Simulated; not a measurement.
V+, 22 electrons, occupied as [Ar] 3d4 (the NIST ground configuration). Method: scalar-relativistic Kohn-Sham, BP86, spin-polarised, spherical densities, point nucleus; open shells are filled with parallel spins first; computed with a radial shooting solver on a logarithmic mesh with Libxc functionals.

Unscreened Slater integrals over Kohn-Sham orbitals (cm^-1). They are taken over the spin-up orbitals. Empty in this configuration: 4s.

integral,value
"F0(3d,3d)",136420
"F2(3d,3d)",60245
"F4(3d,3d)",36954
"F0(3d,3p)",159290
"F2(3d,3p)",72002
"G1(3d,3p)",89432
"G3(3d,3p)",53169
"F0(3d,3s)",163790
"G2(3d,3s)",66497
"F0(3d,2p)",199090
"F2(3d,2p)",31159
"G1(3d,2p)",21185
"G3(3d,2p)",11983
"F0(3d,4s)",78243
"G2(3d,4s)",14345
"F0(3p,3p)",192760
"F2(3p,3p)",96202
"F0(3p,3s)",199480
"G1(3p,3s)",132110
"F0(3p,2p)",263250
"F2(3p,2p)",50195
"G0(3p,2p)",19584
"G2(3p,2p)",20314
"F0(3p,4s)",82090
"G1(3p,4s)",5298.5
"F0(3s,3s)",206960
"F0(3s,2p)",275930
"G1(3s,2p)",22131
"F0(3s,4s)",82607
"G0(3s,4s)",3673.8
"F0(2p,2p)",731810
"F2(2p,2p)",343410
"F0(2p,4s)",88034
"G1(2p,4s)",1828.4
"F0(4s,4s)",63943

Derived for the open shells (J is the average intra-shell exchange parameter used in DFT+U). 3d: Racah B = F2/49 - 5 F4/441 = 810.5 cm^-1, C = 35 F4/441 = 2933 cm^-1, C/B = 3.62, F4/F2 = 0.613, J = (F2 + F4)/14 = 6943 cm^-1.

Run time: the run behind this needed 0.18 s (wall time) on one thread of Intel Xeon Platinum 8488C. The host was shared with other jobs.
